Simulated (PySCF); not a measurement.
Al(H)3(OMe2) (C₂H₉AlO), SMILES COC.[AlH3] (of its parts, which are bonded in the computed structure), neutral, multiplicity 1.

The structure is a stationary point at PBE0-D3(BJ)/def2-SVP.

The numbers are results of PySCF with TDA-PBE/def2-SVPD, not measurements.

Vertical excitations. The molecule is in vacuum. State labels are in the subgroup Cs.

```csv
state,symmetry,energy (eV),λ (nm),f,main pairs
S1,A',5.46,227,0.012,HOMO→LUMO 99 %
S2,A",5.62,221,0.012,HOMO−1→LUMO 99 %
S3,A',5.93,209,0.015,HOMO→LUMO+1 99 %
S4,A",6.09,204,0.018,HOMO−1→LUMO+1 99 %
S5,A",6.59,188,0.004,HOMO→LUMO+2 98 %
S6,A',6.75,184,0.001,"HOMO→LUMO+3 81 %, HOMO−1→LUMO+2 17 %"
S7,A',6.80,182,0.014,"HOMO−1→LUMO+2 80 %, HOMO→LUMO+3 16 %"
S8,A',6.94,179,0.081,HOMO→LUMO+4 97 %
S9,A",6.96,178,0.024,HOMO−1→LUMO+3 91 %
S10,A",7.10,175,0.030,HOMO−1→LUMO+4 95 %
T1,A',5.22,238,0,HOMO→LUMO 97 %
T2,A",5.36,231,0,HOMO−1→LUMO 97 %
T3,A',5.82,213,0,HOMO→LUMO+1 98 %
T4,A",5.96,208,0,HOMO−1→LUMO+1 97 %
```
Triplets are in the Tamm–Dancoff approximation.
